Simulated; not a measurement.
Ionisation ladder of carbon, from C to C5+. Each ion is in the ground configuration listed by NIST, and IE = E(next ion) - E(this ion), with E = 0 for the bare nucleus. All-electron calculation, scalar-relativistic Kohn-Sham, exchange-only LDA, spin-polarised, spherical densities, point nucleus; open shells are filled with parallel spins first. Program: a radial shooting solver on a logarithmic mesh with Libxc functionals.

\begin{tabular}{lrrrrrrrrr}
species & configuration & E (hartree) & IE, Delta-SCF (eV) & -e(HOMO) (eV) & HOMO & <r> HOMO (bohr) & IE, NIST (eV) & kind & error (eV) \\ \hline
C & [He] 2s2 2p2 & -37.12806 & 10.772 & 5.329 & 2p up & 1.77 & 11.260 & exp. & -0.489 \\
C+ & [He] 2s2 2p1 & -36.73221 & 23.407 & 16.699 & 2p up & 1.50 & 24.383 & exp. & -0.977 \\
C2+ & [He] 2s2 & -35.87203 & 45.043 & 38.719 & 2s & 1.37 & 47.888 & exp. & -2.845 \\
C3+ & [He] 2s1 & -34.21675 & 63.569 & 56.440 & 2s up & 1.28 & 64.494 & exp. & -0.925 \\
C4+ & [He] & -31.88064 & 384.70 & 352.30 & 1s & 0.270 & 392.09 & theory & -7.4 \\
C5+ & 1s1 & -17.74322 & 482.82 & 446.70 & 1s up & 0.252 & 489.99 & theory & -7.2 \\
\end{tabular}

Reference values: NIST Atomic Spectra Database (exp. = measured, semi-emp. = semi-empirical, theory = theoretical value adopted there). The ionisation energy per charge of the ion left behind rises most, in proportion, at C4+ ([He]), from 15.892 to 76.940 eV. Against the entries that are not theoretical the mean signed error is -3.9 % and the largest -5.9 %. Open shells are spherical and high-spin; term and fine-structure splittings are not resolved.

Run times: 6 timed runs behind this needed 0.02 to 0.07 s of wall time each (median 0.05 s), on one thread (processor not recorded).
